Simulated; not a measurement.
Question: Species: Fr I. Configuration: [Rn] 7s1. Method: Dirac Kohn-Sham, PBE, spin-unpolarised, spherical densities, point nucleus; computed with a radial shooting solver on a logarithmic mesh with Libxc functionals.

Spin-orbit splittings of the eigenvalues, e(l+1/2) - e(l-1/2), with zeta = 2 splitting/(2l+1) and mean radii in bohr:

shell  occ.  splitting (eV)  zeta (eV)  <r> j=l-1/2  <r> j=l+1/2
2p        6            2910       1940      0.05011      0.05967
3p        6               ?          ?       0.1506       0.1679
3d       10           137.5      55.02       0.1453       0.1505
4p        6           167.1      111.4       0.3495       0.3849
4d       10           31.06      12.43       0.3850       0.3960
4f       14           7.618      2.177       0.3945       0.4002
5p        6           35.77      23.85       0.7893       0.8720
5d       10           4.962      1.985        1.017        1.050
6p        6           4.549      3.033        2.056        2.353
7p        0          0.2006     0.1338        7.824        8.839

Estimate the 3p splitting.

Answer: 660.4 eV (zeta = 440.3 eV).

Run time: the run behind this took 0.21 s on one thread of Arm Neoverse V2. The host was shared with other jobs.
